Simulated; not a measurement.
# Computed against measured: atomisation enthalpy at 298 K

8 molecules with two or more fluorines; the atomisation enthalpy at 298 K in kJ/mol, computed less measured. Shapes, held fixed at every level: PBE0-D4/def2-TZVP. Flexible molecules stand in one conformer, not always the lowest. Thermal terms are harmonic and unscaled (PBE0-D4/def2-TZVP); the spin-orbit lowering of the free atoms is taken from their spectra. Programs: an electronic-structure code. Measured values: Active Thermochemical Tables, CRC Handbook of Chemistry and Physics, NIST-JANAF tables.

Levels: A = PBE-D4/def2-TZVPP; B = r2SCAN-D4/def2-TZVPP; C = wB97M-V/def2-TZVPP; D = CCSD(T)/CBS estimate.

```json
{"molecule": "NF3 (nitrogen trifluoride)", "from tabulated heats": "843", "A": "+162", "B": "+30", "C": "+22", "D": "-3"}
{"molecule": "CF4 (tetrafluoromethane)", "from tabulated heats": "1968", "A": "+113", "B": "+20", "C": "+9", "D": "-3"}
{"molecule": "SiH2F2 (SMILES F[SiH2]F)", "from tabulated heats": "1836", "A": "-36", "B": "-32", "C": "-27", "D": "-9"}
{"molecule": "SO2F2 (sulfuryl fluoride)", "from tabulated heats": "1693", "A": "+122", "B": "+30", "C": "-2", "D": "-3"}
{"molecule": "C2F3N (SMILES N#CC(F)(F)F)", "from tabulated heats": "2640", "A": "+177", "B": "+9", "C": "+15", "D": "-11"}
{"molecule": "C2HF3 (trifluoroethylene)", "from tabulated heats": "2378", "A": "+155", "B": "+33", "C": "+21", "D": "+2"}
{"molecule": "PF5 (pentafluorophosphorane)", "from tabulated heats": "2308", "A": "+46", "B": "-10", "C": "-7", "D": "-6"}
{"molecule": "C2HF3O2 (trifluoroacetic acid)", "from tabulated heats": "3420", "A": "+196", "B": "+30", "C": "+11", "D": "-15"}
```

Question: Sum up the errors.

Answer: 
| level | kind | mean error | mean absolute error | worst case |
| --- | --- | --- | --- | --- |
| PBE-D4/def2-TZVPP | GGA | +116.9 | 125.9 | C2HF3O2 |
| r2SCAN-D4/def2-TZVPP | meta-GGA | +13.8 | 24.2 | C2HF3 |
| wB97M-V/def2-TZVPP | range-separated hybrid | +5.2 | 14.2 | SiH2F2 |
| CCSD(T)/CBS estimate | coupled cluster or CI | -6.0 | 6.5 | C2HF3O2 |

On this set CCSD(T)/CBS estimate has the smallest mean absolute error and PBE-D4/def2-TZVPP the largest. PBE-D4/def2-TZVPP is too high in 7 of 8; r2SCAN-D4/def2-TZVPP is too high in 6 of 8; CCSD(T)/CBS estimate is too low in 7 of 8. The heats of NF3, C2F3N, PF5, C2HF3O2 come from older tables and can be uncertain by 10 kJ/mol or more. The tabulated values of SiH2F2, SO2F2, C2HF3 are in doubt (older tables, estimates, or at odds with other calculations) and kept here. Over the 5 molecules whose values aren't doubted the mean absolute errors are A 138.8; B 19.8; C 12.8; D 7.6. The CBS estimate extrapolates MP2 from def2-TZVPP and def2-QZVPP and adds CCSD(T) − MP2 in the triple-zeta set, cores frozen. The set is small.

Wall time of the runs with 4 to 8 atoms in the input, where recorded: PBE-D4/def2-TZVPP single point (8 runs), 0.55 to 2 s each; r2SCAN-D4/def2-TZVPP single point (8 runs), 1.1 to 4.2 s each; wB97M-V/def2-TZVPP single point (8 runs), 2 to 8.5 s each; PBE0-D4/def2-TZVP vibrational analysis (8 runs), 4.1 to 99 s each. They ran on 2 to 4 threads of Arm Neoverse N1 or Arm Neoverse V2 (where recorded). Launch command of the longest: `dft run in.yaml --threads 4 --pin off --events-out ev --progress --plain --max-ram 10444MiB`. Each time covers all that its run computed. Some hosts were shared with other jobs. The program was a development build.
